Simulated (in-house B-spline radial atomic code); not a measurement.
**Gd XX (Gd19+): [Kr] 4d9**

Level of theory: Dirac-Kohn-Sham LDA PW92, spherical fractional occupations, Fermi nucleus of rms radius 5.1569 fm; calculated with an all-electron radial atomic-structure program (B-spline basis).

Screening seen three ways: the hydrogenic charge with the same mean radius, Z_r = [3n² - l(l+1)]/(2<r>), the one with the same energy, Z_e = n√(-2ε), and Slater's rules. Values are occupation-weighted means over j. An effective charge above Z reflects the relativistic contraction of the inner shells.

```
shell  electrons   ε (eV)  <r> (bohr)    Z_r    Z_e  Slater
   1s          2   -50477     0.02192  68.42  60.91   63.70
   2s          2  -8735.5     0.09283  64.64  50.68   59.85
   2p          6  -7859.3     0.08206  60.93  48.07   59.85
   3s          2  -2312.7      0.2438  55.37  39.11   52.75
   3p          6  -2038.2       0.242  51.66  36.72   52.75
   3d         10  -1661.3      0.2207  47.58  33.15   42.85
   4s          2  -818.51       0.532  45.12  31.03   36.25
   4p          6  -723.03      0.5537  41.54  29.16   36.25
   4d          9  -587.56      0.5766  36.42  26.29   25.20
```

The least bound orbital is 4d5/2 at -584.7 eV, and it is also the most diffuse (<r> = 0.5795 bohr).

Spin-orbit splittings of the orbital energies (j = l + 1/2 above j = l - 1/2 when positive): 2p 694.8 eV, 3p 143.1 eV, 3d 31.18 eV, 4p 36.08 eV, 4d 7.138 eV.

For the 1s electron the small component carries 5.68 % of the norm, the zero-frequency Breit interaction raises the level by 150.7 eV, self-energy by 90.17 eV, and vacuum polarisation lowers it by 14.7 eV.

Time and hardware: the run behind this took 0.68 s of wall time on one thread (processor not recorded).
